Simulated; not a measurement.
Gas-phase electronic energies from the program, PBE0-D4/def2-TZVP geometries. CCSD(T)/CBS adds triple-zeta CCSD(T) − MP2 to the extrapolated MP2 energy (def2 sets, frozen cores). Functionals use def2-TZVPP. One conformer a species, not always the lowest.

`OB(O)O[SiH3]` + `NC(N)=C[SiH3]` → `OB([SiH3])O[SiH3]` + `NC(N)=CO`  (formal exchange of groups at a B–O bond)

| level | ΔE (kJ/mol) | difference from CCSD(T)/CBS |
| --- | --- | --- |
| PBE0-D4 | 252.9 | -6.7 |
| B2PLYP | 262.7 | 3.1 |
| PBE | 239.6 | -20.0 |
| HF/def2-TZVPP | 282.1 | 22.5 |
| MP2/def2-TZVPP | 273.4 | 13.8 |
| CCSD/def2-TZVPP | 262.5 | 2.9 |
| CCSD(T)/def2-TZVPP | 259.4 | -0.2 |
| HF/def2-QZVPP | 281.9 | 22.3 |
| MP2/def2-QZVPP | 273.4 | 13.8 |
| CCSD/CBS(def2) | 262.6 | 3.0 |
| CCSD(T)/CBS | 259.6 | 0 |

Largest T1 diagnostic among the species: 0.014.

In def2-TZVPP, CCSD(T) changes the Hartree–Fock value by −22.7 kJ/mol (the triples alone add −3.0 kJ/mol) and MP2 changes it by −8.7 kJ/mol. From PBE to PBE0 (25 % exact exchange), in def2-TZVPP and without D4, ΔE moves by +13.3 kJ/mol.

CCSD(T)/CBS has its own doubt, a few kJ/mol and more with outer-core shells, so smaller differences from it don't rank the levels.

Wall-clock times of runs on species here (10 to 13 atoms): PBE0-D4/def2-TZVPP single point (4 runs), 1.6 to 3.7 s each; CCSD(T)/def2-TZVPP single point (4 runs), 94 s to 4.1 min each. They ran on 4 threads of Arm Neoverse V1 or Arm Neoverse V2. The hosts were shared with other jobs. The program was a development build.
